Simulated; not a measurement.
Harmonic frequencies (cm⁻¹) at PBE0-D4/def2-TZVP from the program: 143, 153, 301, 357, 361, 404, 440, 515, 591, 640, 717, 887, 953, 1560, 2204, 2214, 3611, 3704.

Each molecule was computed in one conformer, which needn't be the lowest.

(1) Which molecule is it?
A. `[NH2][Al]1[SiH2][S]1`
B. `O=C(O)CS`
C. `B[CH](Cl)[GaH2]`
D. `B[C](=C)[AlH][F]`

Answers

(1) A.

Wall times of runs on species here: PBE0-D4/def2-TZVP vibrational analysis (4 runs), 2.1 to 4.1 min each. They ran on 2 to 4 threads of Arm Neoverse V2 or Intel Xeon Platinum 8581C (where recorded). Some shared hosts; development build.
